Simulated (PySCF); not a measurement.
**Electron correlation in Rn⁵⁴⁺ (radon, charge +54)**

[Ar] 3d10 4s2 4p2, high-spin 3P determinant. Calculation: PySCF 2.14, in an uncontracted even-tempered set (18 s from 7.4 bohr⁻², ratio 2.5; 14 p from 9.7 bohr⁻², ratio 2.5; 8 d from 17 bohr⁻², ratio 2.5; 4 f from 46 bohr⁻², ratio 2.7; 4 g from 69 bohr⁻², ratio 2.7); scalar relativity by spin-free X2C-1e. Frozen: [Ne]; 22 electrons correlated; the 32 highest virtual orbitals of each spin left out.

| level | correlation energy (mhartree) |
| --- | --- |
| CCSD | -1075.8 |
| (T) | -1.41 |
| CCSD(T) | -1077.2 |

Diagnostics: T1 = 0.00039, D1 = 0.0023, largest double amplitude 0.026.

Spin-orbit coupling is strong in this species (close to jj coupling), so the high-spin LS determinant is a model state, not a physical level.

Cost of the coupled-cluster step: 380 s of wall time on 2 threads of Neoverse-V2 (shared host), for 22 correlated electrons.

At this charge the one-electron X2C treatment keeps the bare 1/r₁₂, with no two-electron picture change or Breit term. The effect here is smaller than on the frozen 1s shell; and a scalar Hamiltonian misses the large spin-orbit splitting of the p shells, which matters for ns² → np² pairs.

Spin-orbit coupling is strong in this species, so the high-spin LS determinant is a model state.
